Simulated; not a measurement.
Molecule: ethyl(propyl)silane, C₅H₁₄Si, charge 0, multiplicity 1. 
Geometry from a B3LYP-D3(BJ)/def2-TZVP optimisation:
SMILES: C(C[SiH2]CC)C
```xyz
20

C      3.0368    -0.2515     0.6030
C      1.6762     0.3668     0.2902
C      0.8313    -0.4876    -0.6627
Si    -0.8416     0.2603    -1.0943
C     -1.8656     0.5978     0.4500
C     -2.0955    -0.6428     1.3223
H      2.9209    -1.2336     1.0679
H      3.6157     0.3757     1.2842
H      3.6228    -0.3859    -0.3093
H      1.8211     1.3618    -0.1424
H      1.1294     0.5231     1.2252
H      0.6695    -1.4793    -0.2261
H      1.3824    -0.6599    -1.5936
H     -0.6379     1.5328    -1.8375
H     -1.5837    -0.6756    -1.9812
H     -2.8249     1.0220     0.1383
H     -1.3689     1.3800     1.0323
H     -2.7107    -0.4133     2.1949
H     -1.1522    -1.0543     1.6877
H     -2.6002    -1.4340     0.7633
```
Charge 0, spin multiplicity 1.

Wanted: atomisation energy (electronic, to ground-state atoms), in kJ/mol. Cores are frozen in the correlated levels unless marked. Open shells are spin-unrestricted. Spin-orbit coupling is left out. No relativistic terms. The coupled-cluster limit lacks core correlation, which all-electron functionals hold. CBS(X,Y): correlation extrapolated as X^-3; Hartree-Fock from the larger set. The bracket is a focal-point correction in the basis named.

| level | program | atomisation energy (kJ/mol) |
|---|---|---|
| B3LYP-D3(BJ)/def2-TZVPD | unnamed code + dftd3 | 7584.4 |
| CAM-B3LYP-D3(BJ)/def2-TZVPD | unnamed code + dftd3 | 7602.7 |
| CAM-B3LYP-D4/def2-TZVPD | unnamed code + dftd4 | 7603.3 |
| B2GP-PLYP-D4/def2-TZVPD | unnamed code + dftd4 | … |
| CCSD/6-31G | unnamed code | … |
| CCSD(T) with core electrons (1s frozen past Ne)/cc-pwCVTZ | unnamed code | 7448.6 |
| RI-MP2/CBS(aug-cc-pV(T+d)Z,aug-cc-pV(Q+d)Z)+[CCSD(T)-MP2]/aug-cc-pV(T+d)Z | unnamed code | … |

Problem. Some entries are withheld; supply them.

Solution. 
- B2GP-PLYP-D4/def2-TZVPD, atomisation energy (kJ/mol): 7477.3
- CCSD/6-31G, atomisation energy (kJ/mol): 6521.0
- RI-MP2/CBS(aug-cc-pV(T+d)Z,aug-cc-pV(Q+d)Z)+[CCSD(T)-MP2]/aug-cc-pV(T+d)Z, atomisation energy (kJ/mol): 7580.3
